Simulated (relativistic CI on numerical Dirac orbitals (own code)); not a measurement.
# No⁺: computed level list

Calculated at this level of theory: Dirac-Coulomb-Breit CI, orbitals from a KLI potential per configuration, model QED (radiative potential, 1s self-energy scaled to tabulated hydrogen-like ionisation energies), valence Slater integrals scaled by 0.85, P86 correlation energy added to each configuration (own radial code, finite nucleus).

Configurations in the expansion (outside the closed core [Rn]): 5f¹⁴7s, 5f¹⁴7p, 5f¹⁴6d, 5f¹³7s², 5f¹⁴7d, 5f¹³7s6d, 5f¹⁴8s, 5f¹⁴8p, 5f¹³7s7p, 5f¹⁴9s, 5f¹⁴6f, 5f¹⁴8d, 5f¹⁴9p. Double excitations out of closed p, d and f shells are left out; levels of such configurations are missing from the list, as are those of other unlisted configurations, and high levels can miss mixing partners.

The lowest level is 5f¹⁴7s ²S1/2, with 100 % of that term; Hund's rules for 5f¹⁴7s give ²S with J = 1/2, in agreement.

| No. | Configuration | Term | J | E (eV) | % | Next component (%) |
| --- | --- | --- | --- | --- | --- | --- |
| 1 | 5f¹⁴7s | ²S | 1/2 | 0.0000 | 100 |  |
| 2 | 5f¹³7s² | ²F° | 7/2 | 2.9392 | 99 | 1 5f¹³7s6d ²F° |
| 3 | 5f¹⁴7p | ²P° | 1/2 | 3.2873 | 94 | 6 5f¹³7s6d ²P° |
| 4 | 5f¹⁴6d | ²D | 3/2 | 3.3722 | 100 |  |
| 5 | 5f¹⁴6d | ²D | 5/2 | 3.5049 | 100 |  |
| 6 | 5f¹³7s6d | ⁴P° | 5/2 | 4.1412 | 88 | 10 ⁴D° |
| 7 | 5f¹⁴7p | ²P° | 3/2 | 4.2504 | 90 | 6 5f¹³7s6d ²P° |
| 8 | 5f¹³7s6d | ²P° | 3/2 | 4.6173 | 37 | 34 ⁴P° |
| 9 | 5f¹³7s6d | ²H° | 9/2 | 4.6301 | 63 | 35 ⁴H° |
| 10 | 5f¹³7s6d | ⁴H° | 11/2 | 4.6833 | 66 | 31 ²H° |
| 11 | 5f¹³7s6d | ⁴H° | 13/2 | 4.8240 | 100 |  |
| 12 | 5f¹³7s6d | ⁴D° | 7/2 | 4.8698 | 65 | 31 ⁴F° |
| 13 | 5f¹³7s6d | ²D° | 5/2 | 4.9637 | 33 | 31 ⁴D° |
| 14 | 5f¹³7s6d | ⁴F° | 9/2 | 5.0725 | 69 | 26 ⁴G° |
| 15 | 5f¹³7s6d | ²D° | 3/2 | 5.1129 | 66 | 12 ⁴F° |
| 16 | 5f¹³7s6d | ²G° | 7/2 | 5.1612 | 34 | 28 ⁴G° |
| 17 | 5f¹³7s² | ²F° | 5/2 | 5.1909 | 92 | 5 5f¹³7s6d ²F° |
| 18 | 5f¹³7s6d | ²F° | 5/2 | 5.3371 | 56 | 11 ²D° |
| 19 | 5f¹³7s6d | ²G° | 9/2 | 5.3666 | 39 | 30 ⁴G° |
| 20 | 5f¹³7s6d | ²G° | 7/2 | 5.3735 | 32 | 27 ²F° |
| 21 | 5f¹³7s6d | ⁴G° | 11/2 | 5.3888 | 87 | 13 ²H° |
| 22 | 5f¹³7s6d | ²P° | 1/2 | 5.4820 | 44 | 31 ⁴P° |
| 23 | 5f¹³7s7p | ⁴D | 7/2 | 5.7976 | 37 | 23 ⁴F |
| 24 | 5f¹³7s6d | ²P° | 3/2 | 5.8802 | 56 | 28 ⁴P° |
| 25 | 5f¹³7s6d | ²H° | 11/2 | 5.9188 | 97 | 2 ⁴G° |
| 26 | 5f¹³7s7p | ²G | 7/2 | 6.1652 | 41 | 39 ⁴D |
| 27 | 5f¹³7s6d | ²D° | 5/2 | 6.1932 | 85 | 13 ²F° |
| 28 | 5f¹³7s7p | ⁴G | 9/2 | 6.2191 | 48 | 30 ⁴F |
| 29 | 5f¹³7s7p | ²F | 5/2 | 6.2804 | 28 | 24 ⁴D |
| 30 | 5f¹³7s6d | ²F° | 7/2 | 6.3930 | 87 | 10 ²G° |
| 31 | 5f¹³7s6d | ²G° | 9/2 | 6.4773 | 88 | 10 ²H° |
| 32 | 5f¹⁴8s | ²S | 1/2 | 6.6812 | 100 |  |
| 33 | 5f¹³7s6d | ⁴H° | 7/2 | 6.7977 | 87 | 12 ²G° |
| 34 | 5f¹³7s6d | ⁴P° | 1/2 | 6.8621 | 68 | 18 ²P° |
| 35 | 5f¹³7s6d | ⁴H° | 9/2 | 6.9725 | 59 | 29 ²H° |
| 36 | 5f¹³7s6d | ⁴D° | 3/2 | 7.1010 | 30 | 30 ⁴F° |
| 37 | 5f¹³7s6d | ²D° | 5/2 | 7.1174 | 54 | 20 ⁴D° |
| 38 | 5f¹³7s7p | ⁴G | 11/2 | 7.1968 | 100 |  |
| 39 | 5f¹³7s6d | ²H° | 11/2 | 7.2724 | 59 | 32 ⁴H° |
| 40 | 5f¹³7s7p | ²D | 3/2 | 7.2816 | 73 | 22 ⁴D |
| 41 | 5f¹³7s6d | ⁴F° | 3/2 | 7.2871 | 54 | 35 ⁴D° |
| 42 | 5f¹³7s7p | ²F | 5/2 | 7.3218 | 41 | 30 ⁴D |
| 43 | 5f¹³7s7p | ⁴F | 9/2 | 7.3516 | 65 | 23 ²G |
| 44 | 5f¹³7s7p | ²F | 7/2 | 7.3566 | 34 | 34 ⁴F |
| 45 | 5f¹³7s6d | ⁴D° | 1/2 | 7.3724 | 63 | 33 ²P° |

Energies count from the lowest computed level; ° marks odd parity.

The mean weight of the leading LS term, summed over parents, in these 45 levels is 67 %, and that of the leading jj configuration (from the same eigenvectors) 85 %, so jj coupling describes them better and the LS labels are nominal.

For a near-neutral ion this model can misplace configurations by up to about 10,000 cm⁻¹ (more where the count of f electrons changes) and terms by 10 to 25 % of their spread. Rates follow the energies as ν³ (E1, M1) or ν⁵ (E2), so they and the lifetimes can be off by large factors. The fine structure of a lone outer electron comes out too small, for d and f at times inverted, and misplaced configurations move strength between like terms.

LS names give the leading component of a level, which can be under half, so a name can repeat, a term be missing and a line seem to break the LS rules.

The calculation behind this took 2.7 s (wall time) on one thread of Intel Xeon Platinum 8488C (Sapphire Rapids). The host was shared, so the time is rough.
